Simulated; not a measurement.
One start relaxed at several levels (unnamed code in def2-TZVP with def2 ECPs; PBE unrestricted, r2SCAN unrestricted, B3LYP (VWN5) unrestricted, PBE0 unrestricted): [W(O)2F]+, multiplicity 1.

```xyz
4

W      0.1895     0.3500     0.2920
O      1.4856    -0.4457    -0.6009
O     -0.5996    -0.7589     1.2857
F     -1.0755     0.8545    -0.9767
```
Charge +1, spin multiplicity 1.

Bonds are judged by distance (1.2 times the sum of covalent radii, 1.32 for bridging hydrogen, 1.5 where pieces are held stiffly; atoms across a flat four-ring of two O, N, S or halogen bridges, and doubly bridged s-block atoms, are not joined).

```json
[
 {"level": "PBE", "first stationary point": "minimum", "lowering from it (kcal/mol)": "0.0", "final structure": "same bonds, pyramidal, angles summing to 313°", "point group": "Cs", "F–W bonds (Å)": "1.823", "O–W bonds (Å)": "1.690", "lowest mode (cm⁻¹)": "254", "rough cost (core-s, shared machine)": "100"},
 {"level": "r2SCAN", "first stationary point": "minimum", "lowering from it (kcal/mol)": "0.0", "final structure": "same bonds, pyramidal, angles summing to 314°", "point group": "Cs", "F–W bonds (Å)": "1.811", "O–W bonds (Å)": "1.678", "lowest mode (cm⁻¹)": "255", "rough cost (core-s, shared machine)": "200"},
 {"level": "B3LYP (VWN5)", "first stationary point": "minimum", "lowering from it (kcal/mol)": "0.0", "final structure": "same bonds, pyramidal, angles summing to 316°", "point group": "Cs", "F–W bonds (Å)": "1.820", "O–W bonds (Å)": "1.679", "lowest mode (cm⁻¹)": "247", "rough cost (core-s, shared machine)": "200"},
 {"level": "PBE0", "first stationary point": "minimum", "lowering from it (kcal/mol)": "0.0", "final structure": "___", "point group": "Cs", "F–W bonds (Å)": "___", "O–W bonds (Å)": "___", "lowest mode (cm⁻¹)": "___", "rough cost (core-s, shared machine)": "200"}
]
```

Task: Estimate the withheld PBE0 entries.

Result: 
- PBE0, final structure: same bonds, pyramidal, angles summing to 315°
- PBE0, F–W bonds (Å): 1.807
- PBE0, O–W bonds (Å): 1.667
- PBE0, lowest mode (cm⁻¹): 252

No other multiplicity that converged ends lower. At the end point <S²> = 0.00. Spin–orbit coupling is left out, which matters for heavy atoms.
